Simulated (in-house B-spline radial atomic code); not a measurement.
Ionisation energies with and without relativity, with size and susceptibility from the Dirac run. Dirac energy differences include first-order Breit, QED and recoil terms. NIST's values go from ground level to ground level; the uncertainty of those that are theory runs from under 0.1 % in few-electron ions to several per cent in heavy many-electron ones. Computed with an all-electron radial atomic-structure program (B-spline basis): non-relativistic Hartree-Fock and Dirac-Hartree-Fock, averages of the configuration (point nuclei without relativity, finite nuclei with it).

| ion | configuration | configuration after | ionisation non-relativistic (eV) | ionisation Dirac Breit and QED (eV) | tabulated value (eV) | radius at density 0.001 (bohr) | diamagnetic susceptibility (10⁻⁶ cm³/mol) |
| --- | --- | --- | --- | --- | --- | --- | --- |
| Mg3+ | [He] 2s2 2p5 | [He] 2s2 2p4 | 109.99 | 109.97 | 109.2654 | 2.011 | -2.9046 |
| Cu3+ | [Ar] 3d8 | [Ar] 3d7 | 57.49 | 57.09 | 57.38 | 2.582 | -9.9924 |
| Zn3+ | [Ar] 3d9 | [Ar] 3d8 | 59.47 | 59.03 | 59.573 | 2.546 | -9.8507 |
| Ga3+ | [Ar] 3d10 | [Ar] 3d9 | 61.42 | 60.94 | 63.241 | 2.511 | -9.7039 |
| Sr3+ | [Ar] 3d10 4s2 4p5 | [Ar] 3d10 4s2 4p4 | 56.07 | 56.22 | 56.28 | 3.157 | -17.683 |
| In3+ | [Kr] 4d10 | [Kr] 4d9 | 55.47 | 54.70 | 55.45 | 2.939 | -20.109 |
| Tb3+ | [Xe] 4f8 | [Xe] 4f7 | 45.13 | 40.17 | 39.33 | 3.208 | -27.368 |
| Bi3+ | [Xe] 4f14 5d10 6s2 | [Xe] 4f14 5d10 6s1 | 37.78 | 42.56 | 45.37 | 3.501 | -32.711 |
| Ac3+ | [Xe] 4f14 5d10 6s2 6p6 | [Xe] 4f14 5d10 6s2 6p5 | 45.05 | 46.35 | 44.8 | 3.705 | -41.409 |
| No3+ | [Rn] 5f13 | [Rn] 5f12 | 52.57 | 41.73 | 41.5 | 3.237 | -36.98 |
| Lr3+ | [Rn] 5f14 | [Rn] 5f13 | 54.05 | 42.72 | 43.6 | 3.208 | -36.537 |
| Hs3+ | [Rn] 5f14 6d4 7s1 | [Rn] 5f14 6d4 | - | 36.05 | 37.7 | 3.798 | -43.816 |

Timing: 47 timed runs behind this took 0.03 to 2.7 s of wall time each (median 0.76 s), on one thread (processor not recorded).
